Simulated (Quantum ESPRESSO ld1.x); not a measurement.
Am+, 94 electrons, occupied as [Rn] 5f7 7s1 (the NIST ground configuration). Calculated with ld1.x of Quantum ESPRESSO 7.5: scalar-relativistic Kohn-Sham, rPW86 exchange with PBE correlation, spin-unpolarised, spherical densities, point nucleus.

Radial electron density D(r) = 4 pi r^2 rho(r):

```
   r/bohr * D(r) (the largest magnitude, 185, reaches the edge; | marks zero)
0.0009939 |       *
 0.001369 |           *
 0.001885 |                *
 0.002596 |                      *
 0.003546 |                             *
 0.004884 |                                   *
 0.006725 |                                        *
 0.009188 |                                        *
  0.01265 |                                     *
  0.01742 |                                   *
    0.024 |                                         *
  0.03278 |                                                    *
  0.04514 |                                                      *
  0.06217 |                                             *
  0.08493 |                                              *
    0.117 |                                                     *
   0.1611 |                                       *
   0.2218 |                                  *
    0.303 |                                     *
   0.4173 |                    *
   0.5747 |            *
   0.7852 |          *
    1.081 |     *
    1.489 |  *
    2.051 | *
    2.801 *
    3.858 *
    5.313 *
    7.258 *
    9.995 *
```

D(r) has 4 maxima, at r = 0.00802, 0.0404, 0.113, 0.278 bohr, and minima at 0.0163, 0.0712, 0.198 bohr, inside which lie 1.82, 10.78, 30.09 electrons.

The calculation behind this took 0.84 s of wall time on one thread (processor not recorded).
